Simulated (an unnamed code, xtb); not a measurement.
Relaxing a trial structure of CHF2Ge−

The starting geometry of this gas-phase singlet has its atoms placed at random.

| atom | x (Å) | y (Å) | z (Å) |
| --- | --- | --- | --- |
| C | -0.1776 | 0.2349 | 1.5563 |
| F | -0.1436 | 0.7603 | -0.7211 |
| F | -1.2907 | 0.4128 | 1.0718 |
| Ge | -1.5868 | -0.9607 | -0.0681 |
| H | -0.5844 | 1.3823 | -1.3527 |

Guess where an optimisation with r2SCAN-D4/def2-SVPD ends from this start.

It loosens into CFGe + FH, which stay close as a complex (formulas without charges). Contacts that open: F3–Ge4 (1.81 → 3.07 Å). Contacts that close: C1–Ge4 (2.46 → 1.73 Å).

The energy falls by 8.13 eV over 36 steps:

```
step  E − E(last) (eV)
   1             8.135
   5             2.788
   9             2.132
  13             1.828
  17             1.415
  20             1.195
  24             1.069
  28             0.555
  32             0.043
  36             0.000
```

Final geometry (Å):

```xyz
5

C    -1.2873    0.1259    0.7947
F     0.3116    1.2412   -1.2270
F    -1.4986    1.3379    1.3370
Ge   -1.1157   -1.5015    0.2236
H    -0.1931    0.6261   -0.6421
```

From the same start GFN2-xTB ends elsewhere, in pieces: CFGe + FH.

From so rough a start the end depends on the optimiser's path, so another program may land elsewhere. No frequencies were run, so the end isn't proven a minimum. Run with the unnamed code, 72 s on 2 threads of Intel(R) Xeon(R) Platinum 8259CL CPU @ 2.50GHz (Skylake/Cascade Lake), with other jobs on the host.
